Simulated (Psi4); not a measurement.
Here is a job for Psi4.
```
memory 2 GB

molecule mol {
-1 1
  C    -0.010751    0.960170    0.093412
  C     0.755777   -0.344508    0.026624
  C    -0.748251   -0.360884    0.021847
  H    -0.012597    1.431798   -0.941996
  H     1.255392   -0.743614   -0.876342
  H     1.261661   -0.709388    0.929634
  H    -1.251796   -0.736753    0.921650
  H    -1.233312   -0.770710   -0.884248
}

set basis 6-31g*
set reference rhf
set freeze_core true
set mp2_type conv
set scf_type pk
set puream true
set d_convergence 1e-8

energy('ccsd(t)')
print_variables()
```

### Question
Estimate the total energy that CCSD(T)/6-31G* (Psi4) returns for this input.

### Answer
-116.7865 Eh

### Question
Estimate the MP2 correlation energy that CCSD(T)/6-31G* returns for this input.

### Answer
-0.3917 Eh

### Question
What coupled-cluster correlation energy (without the perturbative part) does CCSD(T)/6-31G* give?

### Answer
-0.4249 Eh

### Question
Estimate the number of basis functions that CCSD(T)/6-31G* returns for this input.

### Answer
52

### Question
Estimate the nuclear repulsion energy that CCSD(T)/6-31G* returns for this input.

### Answer
68.4062 Eh

A gas-phase anion may not be bound at this level; its values then depend on the basis.
